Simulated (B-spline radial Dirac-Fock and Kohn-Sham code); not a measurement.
## Core and valence levels of Th³²⁺

System: thorium as Th³²⁺, configuration [Kr] 4d10 4f12; nuclear rms radius 5.7848 fm (A = 232).

Input file task.json (cfg lists n, l and occupation; rrms is the nuclear radius in fm):

```json
{"items": [{
  "Z": 90,
  "q": 32,
  "cfg": [[1, 0, 2], [2, 0, 2], [2, 1, 6], [3, 0, 2], [3, 1, 6], [3, 2, 10], [4, 0, 2], [4, 1, 6], [4, 2, 10], [4, 3, 12]],
  "A": 232,
  "rrms": 5.7848,
  "do": ["binding"]
}]}
```

Command: `python xray_run.py task.json out`

These are calculated numbers from an atomic code on a B-spline grid; the model is Dirac-Fock ΔSCF + Breit + QED. Correlation energy is missing from these numbers. Energies are counted from the vacuum level.

All terms are in eV, carry their sign (relaxation lowers the binding energy) and add up to the binding energy; ⟨r⟩ is the mean radius of the orbital in the initial state.

| subshell | −ε (Koopmans) | relaxation | Breit | self-energy | vacuum polarisation | binding energy | ⟨r⟩ (bohr) |
| --- | --- | --- | --- | --- | --- | --- | --- |
| 1s | 111451.8 | -84.02 | -443.91 | -312.48 | 75.56 | 110687.0 | 0.014 |
| 2s | 21640.2 | -43.98 | -54.80 | -50.40 | 11.69 | 21502.7 | 0.058 |
| 2p1/2 | 20864.1 | -49.42 | -90.51 | -3.94 | 1.26 | 20721.5 | 0.048 |
| 2p3/2 | 17423.9 | -43.98 | -49.38 | -4.64 | -0.34 | 17325.6 | 0.057 |
| 3s | 6228.0 | -19.10 | -11.17 | -11.93 | 2.74 | 6188.5 | 0.152 |
| 3p1/2 | 5877.3 | -20.48 | -18.61 | -1.28 | 0.33 | 5837.3 | 0.143 |
| 3p3/2 | 5077.5 | -17.75 | -9.63 | -1.28 | -0.10 | 5048.8 | 0.160 |
| 3d3/2 | 4523.0 | -20.96 | -8.47 | 0.69 | -0.11 | 4494.1 | 0.139 |
| 3d5/2 | 4359.8 | -20.03 | -5.73 | 0.27 | -0.10 | 4334.3 | 0.144 |
| 4s | 2289.4 | -4.12 | -2.98 | -3.29 | 0.76 | 2279.7 | 0.327 |
| 4p1/2 | 2130.9 | -4.27 | -4.82 | -0.34 | 0.09 | 2121.6 | 0.325 |
| 4p3/2 | 1913.8 | -3.32 | -2.36 | -0.35 | -0.03 | 1907.8 | 0.356 |
| 4d3/2 | 1659.0 | -3.60 | -1.85 | 0.16 | -0.03 | 1653.7 | 0.351 |
| 4d5/2 | 1617.6 | -3.30 | -1.16 | 0.06 | -0.03 | 1613.1 | 0.361 |
| 4f | 1284.0 | -3.88 | -0.29 | 0.11 | -0.02 | 1279.9 | 0.347 |

For the deepest level, K (1s), the Breit terms make up -0.401 % of the binding energy, QED -0.214 % and orbital relaxation -0.076 %.

Spin-orbit splittings: 2p 3395.9 eV, 3p 788.5 eV, 3d 159.9 eV, 4p 213.8 eV, 4d 40.56 eV.

Going to the tabulated ground configuration of the next ion removes an electron from N6,7 (4f), computed at 1279.9 eV. NIST lists 1240 ± 60 eV as the ionisation energy of this species (theoretical), -39.93 eV from the computed value, within the stated uncertainty.
